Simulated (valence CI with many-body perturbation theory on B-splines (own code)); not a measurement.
## Missing levels of Fm27+

Level of theory: relativistic CI+MBPT: five valence electrons over a frozen Dirac-Fock core [Xe] 4f14, a basis of 7 s, 7 p, 8 d, 6 f, 4 g, 1 h functions for each j, with the one-electron correlation potential Σ1 (screened to all orders), the two-electron term Σ2, the three-electron term Σ3, Breit, model QED; selected single and double excitations, second order for the rest, scaled by the run's own slope (own B-spline code, finite nucleus).

No measured spectrum was set against this ion. As an estimate, large intervals hold to a few tenths of a per cent, small ones and those within an open d or f shell to about a per cent. Among the levels kept, up to 440 cm⁻¹ of a level comes from second order outside the variational space, and about a tenth of that is noise between levels of different J, which matters for small intervals. Excitations out of the core, of the other parity, are not computed and may begin above about 97.5 eV (a cautious bound); beyond it only levels of the ground parity were kept, without lifetimes.

| Level | E (eV) |
| --- | --- |
| (5d3/2^4 5d5/2) J=5/2 | 0.000 |
| (5d3/2^3 5d5/2^2) J=5/2 [a] | 14.944 |
| (5d3/2^3 5d5/2^2) J=7/2 [a] | 17.998 |
| (5d3/2^3 5d5/2^2) J=3/2 [a] | 18.369 |
| (5d3/2^3 5d5/2^2) J=11/2 | ? |
| (5d3/2^3 5d5/2^2) J=9/2 | ? |
| (5d3/2^3 5d5/2^2) J=5/2 [b] | ? |
| (5d3/2^3 5d5/2^2) J=1/2 | 21.419 |
| (5d3/2^3 5d5/2^2) J=7/2 [b] | ? |
| (5d3/2^3 5d5/2^2) J=3/2 [b] | 25.972 |
| (5d3/2^2 5d5/2^3) J=5/2 [a] | 32.755 |
| (5d3/2^2 5d5/2^3) J=7/2 [a] | ? |
| (5d3/2^2 5d5/2^3) J=11/2 | 35.490 |
| (5d3/2^2 5d5/2^3) J=9/2 [a] | 35.815 |
| (5d3/2^2 5d5/2^3) J=1/2 [a] | 36.569 |
| (5d3/2^2 5d5/2^3) J=13/2 | ? |
| (5d3/2^2 5d5/2^3) J=3/2 [a] | 37.245 |
| (5d3/2^2 5d5/2^3) J=5/2 [b] | 37.436 |
| (5d3/2^2 5d5/2^3) J=9/2 [b] | 39.134 |
| (5d3/2^2 5d5/2^3) J=7/2 [b] | 39.545 |

Levels are named by their leading jj configuration (3d3/2^4 stands for four electrons in 3d with j = 3/2), which in mixed levels can hold well under half, so a name can repeat and another be missing. Letters in brackets count levels of one name in rising energy.

(1) The levels stand in rising order. What does the calculation give for the missing energies?

Results:

(1) (5d3/2^3 5d5/2^2) J=11/2 18.759; (5d3/2^3 5d5/2^2) J=9/2 19.812; (5d3/2^3 5d5/2^2) J=5/2 [b] 20.609; (5d3/2^3 5d5/2^2) J=7/2 [b] 21.744; (5d3/2^2 5d5/2^3) J=7/2 [a] 34.976; (5d3/2^2 5d5/2^3) J=13/2 37.113.

The run behind this took 17 min on one thread of Intel Xeon at 2.3 GHz. The host was shared, so the time is rough.
